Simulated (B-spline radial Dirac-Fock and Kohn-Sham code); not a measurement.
**Elastic scattering of 302 eV electrons by the Mt atom**

Method: relativistic (Dirac) partial waves in the static field of the Dirac-Fock atom with Furness-McCarthy exchange, without polarisation or absorption potentials. Computed with a radial finite-basis atomic code.

The run's input, task.json:

```json
{"items": [{
  "Z": 109,
  "q": 0,
  "cfg": [[1, 0, 2], [2, 0, 2], [2, 1, 6], [3, 0, 2], [3, 1, 6], [3, 2, 10], [4, 0, 2], [4, 1, 6], [4, 2, 10], [4, 3, 14], [5, 0, 2], [5, 1, 6], [5, 2, 10], [5, 3, 14], [6, 0, 2], [6, 1, 6], [6, 2, 7], [7, 0, 2]],
  "A": 277,
  "rrms": 6.0196,
  "do": "elastic",
  "energies": [[302.0, 0]],
  "theta": [0, 10, 20, 30, 40, 50, 60, 70, 80, 90, 100, 110, 120, 130, 140, 150, 160, 170, 180]
}]}
```

Run with: `python xray2_run.py task.json out`

| θ (°) | dσ/dΩ (a₀²/sr) | Sherman function |
| --- | --- | --- |
| 0 | 105 | 0.000 |
| 10 | 35.8 | -0.001 |
| 20 | 1.12 | -0.154 |
| 30 | 1.80 | 0.023 |
| 40 | 1.44 | 0.143 |
| 50 | 0.106 | 0.700 |
| 60 | 0.283 | -0.527 |
| 70 | 0.603 | -0.358 |
| 80 | 0.343 | -0.300 |
| 90 | 0.220 | 0.221 |
| 100 | 0.261 | 0.419 |
| 110 | 0.0970 | 0.584 |
| 120 | 0.0876 | -0.468 |
| 130 | 0.427 | -0.226 |
| 140 | 0.458 | -0.169 |
| 150 | 0.0669 | -0.265 |
| 160 | 0.300 | 0.087 |
| 170 | 1.48 | 0.019 |
| 180 | 2.22 | 0.000 |

The total elastic cross section is 14.4 a₀², the first transport cross section 4.29 a₀² and the second, weighted with (3/2) sin²θ, 4.67 a₀². The mean deflection is ⟨1 − cos θ⟩ = 0.298, and 12 % of the collisions scatter beyond 90°.

On this grid of angles the cross section has minima near 20°, 50°, 90°, 120°, 150°, from interference among the few low partial waves with large phase shifts.
